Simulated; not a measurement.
Input file:

```yaml
crystal:
  periodic: [false, false, false]
  atoms:
    - { symbol: Ti, position_ang: [0.0, 0.0, 0.0] }
    - { symbol: "N", position_ang: [0.0, 0.0, 2.41] }
    - { symbol: H, position_ang: [-0.877, -0.2713, 2.94] }
    - { symbol: H, position_ang: [0.877, 0.2713, 2.94] }
    - { symbol: "N", position_ang: [1.9426, 0.0, -0.686] }
    - { symbol: H, position_ang: [2.4408, -0.918, -0.8667] }
    - { symbol: H, position_ang: [2.4438, 0.918, -0.8582] }
    - { symbol: Cl, position_ang: [-1.1163, 1.9339, -0.7892] }
    - { symbol: O, position_ang: [-0.9043, -1.5667, -0.6394] }
    - { symbol: H, position_ang: [-1.359, -2.0324, 0.133] }
    - { symbol: O, position_ang: [0.8322, 1.9354, 0.7] }
    - { symbol: H, position_ang: [1.6233, 1.7635, 1.304] }
    - { symbol: H, position_ang: [0.5284, 1.2288, 1.9025] }
basis:
  gaussian: { orbitals: def2-SVP }
hamiltonian:
  xc: hf
relax:
  f_tol: 0.15
  max_steps: 25
  restrain:
    - { distance: [0, 10], at: 1.92, k: 30.0 }
    - { distance: [12, 1], at: 1.06, k: 30.0 }
    - { distance: [0, 1], at: 3.26, k: 30.0 }
    - { distance: [12, 10], at: 2.21, k: 30.0 }
```

Launched with:

```bash
$ dft run input.yaml --threads 4 --pin off --max-ram 5120MiB --backend cpu --events-out ev --progress --plain --runs-dir out
```

Hardware: 4 threads of Arm Neoverse N1, on a shared host.

Question: Roughly how long does this run take, and how much memory?

Answer: 91 s, with a peak of 0.42 GiB, for 25 ionic steps.
